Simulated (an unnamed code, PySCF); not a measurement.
Si(F)2(Me)(SH) (CH4F2SSi), SMILES C[Si](F)(F)S. Atoms are numbered in the order given.

```xyz
9

C     -1.6955    -0.9727    -0.1174
Si    -0.3071     0.2451    -0.0034
F     -0.5327     1.1568     1.3166
F     -0.3271     1.2532    -1.2678
S      1.6489    -0.6059    -0.0032
H     -1.6883    -1.6547     0.7474
H     -2.6642    -0.4482    -0.1320
H     -1.6053    -1.5758    -1.0336
H      1.3839    -1.3954     1.0648
```
Charge 0, spin multiplicity 1.

Geometry optimised at B3LYP-D3(BJ)/def2-SVP. One conformer was computed; it need not be the lowest.

Two levels are set side by side: PBE-D3(BJ)/def2-SVP (unnamed code) and B3LYP-D3(BJ)/def2-SVP (unnamed code). Each level has its own optimised geometry; the coordinates shown are those of the second. Frequencies come from the Hessian of PySCF at each geometry. Differences are taken from unrounded values.

```json
[
 {"quantity": "mean bond length (Å)", "B3LYP-D3(BJ)": "1.485", "PBE-D3(BJ)": "1.493", "PBE-D3(BJ) minus B3LYP-D3(BJ)": "0.008"},
 {"quantity": "bond C1–Si2 (Å)", "B3LYP-D3(BJ)": "1.850", "PBE-D3(BJ)": "1.857", "PBE-D3(BJ) minus B3LYP-D3(BJ)": "0.007"},
 {"quantity": "bond Si2–F3 (Å)", "B3LYP-D3(BJ)": "1.620", "PBE-D3(BJ)": "1.632", "PBE-D3(BJ) minus B3LYP-D3(BJ)": "0.012"},
 {"quantity": "bond Si2–F4 (Å)", "B3LYP-D3(BJ)": "1.617", "PBE-D3(BJ)": "1.629", "PBE-D3(BJ) minus B3LYP-D3(BJ)": "0.012"},
 {"quantity": "bond Si2–S5 (Å)", "B3LYP-D3(BJ)": "2.133", "PBE-D3(BJ)": "2.139", "PBE-D3(BJ) minus B3LYP-D3(BJ)": "0.006"},
 {"quantity": "bond C1–H6 (Å)", "B3LYP-D3(BJ)": "1.101", "PBE-D3(BJ)": "1.108", "PBE-D3(BJ) minus B3LYP-D3(BJ)": "0.007"},
 {"quantity": "bond C1–H7 (Å)", "B3LYP-D3(BJ)": "1.102", "PBE-D3(BJ)": "1.109", "PBE-D3(BJ) minus B3LYP-D3(BJ)": "0.007"},
 {"quantity": "bond C1–H8 (Å)", "B3LYP-D3(BJ)": "1.100", "PBE-D3(BJ)": "1.108", "PBE-D3(BJ) minus B3LYP-D3(BJ)": "0.007"},
 {"quantity": "bond S5–H9 (Å)", "B3LYP-D3(BJ)": "1.354", "PBE-D3(BJ)": "1.363", "PBE-D3(BJ) minus B3LYP-D3(BJ)": "0.009"},
 {"quantity": "highest harmonic wavenumber (cm⁻¹)", "B3LYP-D3(BJ)": "3141", "PBE-D3(BJ)": "3096", "PBE-D3(BJ) minus B3LYP-D3(BJ)": "-46"},
 {"quantity": "mean harmonic wavenumber (cm⁻¹)", "B3LYP-D3(BJ)": "1096", "PBE-D3(BJ)": "1068", "PBE-D3(BJ) minus B3LYP-D3(BJ)": "-27"},
 {"quantity": "zero-point energy (kcal/mol)", "B3LYP-D3(BJ)": "32.90", "PBE-D3(BJ)": "32.07", "PBE-D3(BJ) minus B3LYP-D3(BJ)": "-0.82"}
]
```

GGA bonds tend to be longer and softer than those of functionals with exact exchange. Differences between two approximate levels are no errors against the true value.
